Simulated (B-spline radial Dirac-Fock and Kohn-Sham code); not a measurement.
**Core and valence levels of Rn²⁹⁺**

System: radon as Rn²⁹⁺, configuration [Kr] 4d10 4f11; nuclear rms radius 5.6915 fm (A = 222).

Method: multi-electron Dirac-Fock with separately optimised hole states, Breit and Lamb-shift corrections added in first order. Computed with a B-spline atomic structure program. Correlation and solid-state effects are left out. Energies are counted from the vacuum level.

All terms are in eV, carry their sign (relaxation lowers the binding energy) and add up to the binding energy; ⟨r⟩ is the mean radius of the orbital in the initial state.

```tsv
subshell	−ε (Koopmans)	relaxation	Gaunt	retardation	QED	binding energy	⟨r⟩ (bohr)
K (1s)	99986.9	-81.28	-419.54	39.84	-201.86	99324.1	0.015
L1 (2s)	19094.6	-42.59	-49.57	3.75	-32.05	18974.1	0.062
L2 (2p1/2)	18376.7	-47.76	-84.13	8.49	-1.60	18251.7	0.051
L3 (2p3/2)	15620.4	-43.02	-55.22	12.62	-3.90	15530.9	0.060
M1 (3s)	5417.2	-18.41	-9.89	0.74	-7.59	5382.0	0.162
M2 (3p1/2)	5094.0	-19.69	-16.75	1.45	-0.62	5058.4	0.153
M3 (3p3/2)	4460.8	-17.34	-10.70	2.56	-1.06	4434.3	0.170
M4 (3d3/2)	3943.5	-20.38	-7.72	0.77	0.50	3916.6	0.147
M5 (3d5/2)	3811.9	-19.56	-5.50	0.83	0.17	3787.8	0.152
N1 (4s)	1955.6	-3.97	-2.62	0.23	-2.06	1947.2	0.351
N2 (4p1/2)	1811.6	-4.09	-4.27	0.39	-0.16	1803.4	0.350
N3 (4p3/2)	1642.6	-3.26	-2.63	0.68	-0.28	1637.1	0.380
N4 (4d3/2)	1408.8	-3.48	-1.65	0.18	0.12	1403.9	0.376
N5 (4d5/2)	1376.1	-3.21	-1.11	0.20	0.03	1372.1	0.385
N6,7 (4f)	1074.0	-3.69	-0.18	0.01	0.08	1070.2	0.374
```

For the deepest level, K (1s), the Breit terms make up -0.382 % of the binding energy, QED -0.203 % and orbital relaxation -0.082 %.

Spin-orbit splittings: 2p 2720.8 eV, 3p 624.2 eV, 3d 128.8 eV, 4p 166.3 eV, 4d 31.88 eV.

Going to the tabulated ground configuration of the next ion removes an electron from N6,7 (4f), computed at 1070.2 eV. NIST lists 1050 ± 50 eV as the ionisation energy of this species (theoretical), -20.20 eV from the computed value, within the stated uncertainty.
